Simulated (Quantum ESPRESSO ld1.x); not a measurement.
Results of a calculation; reference values are marked as such.
Th50+, 40 electrons, occupied as [Kr] 4d2 5p2 (not the ground configuration). Code: ld1.x of Quantum ESPRESSO 7.5. Model: Dirac Kohn-Sham, exchange-only PBE, spin-unpolarised, spherical densities, point nucleus; open shells fill j = l - 1/2 first.

Normalised radial functions P(r) = r R(r) (large component), r in bohr:

r,4p3/2,4d5/2
0.001366,0.0117,0.0001
0.00154,0.0145,0.0001
0.001751,0.0183,0.0002
0.00199,0.0230,0.0003
0.002261,0.0290,0.0004
0.00257,0.0364,0.0005
0.002921,0.0456,0.0008
0.00332,0.0570,0.0011
0.003773,0.0711,0.0016
0.004289,0.0883,0.0023
0.004874,0.1095,0.0033
0.00554,0.1351,0.0047
0.006296,0.1661,0.0066
0.007156,0.2031,0.0094
0.008133,0.2469,0.0133
0.009244,0.2982,0.0187
0.01051,0.3575,0.0263
0.01185,0.4203,0.0359
0.01346,0.4945,0.0498
0.0153,0.5750,0.0687
0.01739,0.6593,0.0940
0.01977,0.7436,0.1276
0.02246,0.8221,0.1716
0.02553,0.8873,0.2284
0.02902,0.9293,0.3003
0.03298,0.9367,0.3894
0.03749,0.8968,0.4969
0.0426,0.7977,0.6227
0.04842,0.6299,0.7639
0.05503,0.3899,0.9145
0.06255,0.0832,1.0633
0.07109,-0.2718,1.1943
0.0808,-0.6417,1.2856
0.0911,-0.9593,1.3119
0.1035,-1.2111,1.2508
0.1177,-1.3130,1.0739
0.1337,-1.2144,0.7672
0.152,-0.8916,0.3342
0.1728,-0.3625,-0.1974
0.1964,0.3066,-0.7739
0.2232,1.0065,-1.3198
0.2536,1.6070,-1.7516
0.2883,1.9912,-1.9969
0.3276,2.0914,-2.0165
0.3724,1.9150,-1.8214
0.4232,1.5410,-1.4724
0.481,1.0884,-1.0599
0.5467,0.6698,-0.6732
0.6214,0.3550,-0.3726
0.7006,0.1687,-0.1863
0.7963,0.0640,-0.0754
0.905,0.0198,-0.0252
1.029,0.0049,-0.0068
1.169,0.0009,-0.0014
1.329,0.0001,-0.0002
1.51,0.0000,0.0000
1.716,0.0000,0.0000

4p3/2: eigenvalue -3090.3 eV, 2 radial nodes at r = 0.0645, 0.186 bohr, <r> = 0.325 bohr, 90 % of the charge inside 0.463 bohr. 4d5/2 (empty): eigenvalue -2814.4 eV, 1 radial node at r = 0.165 bohr, <r> = 0.318 bohr, 90 % of the charge inside 0.463 bohr.

Time and hardware: the calculation behind this needed 0.73 s of wall time on one thread (processor not recorded).
